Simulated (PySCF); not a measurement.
GeFCl2Br, SMILES [F][Ge]([Cl])([Cl])[Br]. Coordinates come from a PBE-D3(BJ)/def2-SVP optimisation.

Task: Give the equilibrium geometry at PBE-D3(BJ)/def2-SVP (PySCF confirms it by a frequency run) as a Z-matrix, and its point group. (Estimate from the structure and the level; the computed values follow.)

Result: point group Cs.
```
Ge
F 1 1.7404
Cl 1 2.1425 2 107.46
Cl 1 2.1425 2 107.46 3 118.89
Br 1 2.2863 2 108.43 4 120.55
```
Charge 0, spin multiplicity 1.
